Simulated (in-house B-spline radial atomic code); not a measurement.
**RPA and G0W0 on PBEsol: Ra8+**

Configuration [Xe] 4f14 5d10 6s2, mean-field start PBEsol. Computed with a B-spline radial code for spherical atoms: all electrons, scalar-relativistic (spin-free one-electron X2C), finite nucleus, each spin shell either full or empty, empty states to l = 9 with an (l + 1/2)⁻⁴ tail; G0W0 by contour deformation at full frequency.

Without the two-electron picture change, the correlation of inner shells comes somewhat too large for so heavy an element.

Command:
```bash
python run_gw.py task.json out
```
Settings (radii: box in bohr, nucleus in fm):
```
Z                        88
electrons                80
configuration            [Xe] 4f14 5d10 6s2
hamiltonian              x2c
method                   pbesol
lmax                     9
rms_radius               5.7211
spin_polarised           False
box_radius               7.7
intervals                65
ion_configuration        [Xe] 4f14 5d10 6s1
```

Cost of the run: 21 s on 1 thread of Arm Neoverse N1, with other jobs on the host.

Energies (hartree):

```
                                     term         value
                         mean-field total  -24960.49103
Hartree-Fock functional on these orbitals  -24960.60569
                      direct second order       -8.3592
                    second-order exchange        2.0585
                         SOSEX correction        1.9504
```

**Question.** What is the RPA correlation energy, and what remains with SOSEX?

**Answer.** RPA gives -7.4327 hartree (-2.53 eV per electron); RPA + SOSEX gives -5.4823, and the second-order doubles -6.3007 hartree (no singles). RPA lacks exchange-type terms and so overcorrelates at short range.

Quasi-particle levels (eV):

```csv
level,occupied,mean field,Σx - vxc,Σc,QP weight,G0W0
6s,yes,-120.88,-3.88,?,?,?
6p,no,-97.65,7.48,-1.93,0.973,-92.11
```

G0W0 = mean field + (Σx - vxc) + Σc, with Σc (partial-wave tail included) taken at the quasi-particle energy. Only the outer levels were computed. Levels of low weight are left out.

**Question.** Where does G0W0 put 6s?

**Answer.** At -127.72 eV, with Σc = -2.97 eV and a quasi-particle weight of 0.973. The tabulated removal energy is 124 ± 2.2 eV (NIST, tabulated theory); the calculation leaves out spin-orbit coupling, Breit and QED terms, and what these don't explain is the method's own error.

**Question.** What does it cost to remove one electron (to [Xe] 4f14 5d10 6s1) by differences of total energies, each species on its own start (correlation terms add to the Hartree-Fock functional)?

**Answer.** PBEsol 127.74 eV, Hartree-Fock functional 124.41 eV, + RPA 127.58 eV, + RPA + SOSEX 126.92 eV, + second order 128.60 eV. Tabulated: 124 ± 2.2 eV (NIST, tabulated theory); the calculation leaves out spin-orbit coupling, Breit and QED terms, and what these don't explain is the method's own error.
